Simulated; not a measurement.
Results of a calculation; reference values are marked as such.
Question: The lawrencium ion Lr+, [Rn] 5f14 7s2. Level of theory: non-relativistic Kohn-Sham, LDA (Slater exchange, Perdew-Wang correlation), spin-polarised, spherical densities, point nucleus (a radial shooting solver on a logarithmic mesh with Libxc functionals). Every spin shell is full or empty, so the densities are truly spherical. Functionals are evaluated on that one density, not self-consistently. Rank these orbital-free kinetic functionals by their error against the exact value of the orbitals, and give that value: Thomas-Fermi, TF + vW/5, APBEK, revAPBEK, Perdew 92, Pearson, PG1, Ernzerhof.

Answer: Exact: 33543.1 hartree. From best to worst, with 100 (|E| - |E exact|)/|E exact| (equal figures are ties): APBEK +0.05, revAPBEK +0.17, Ernzerhof -0.45, Perdew 92 -0.63, Pearson -0.76, TF + vW/5 +2.25, Thomas-Fermi -4.24, PG1 +11.25.

The calculation behind this took 0.51 s (wall time) on one thread (processor not recorded).
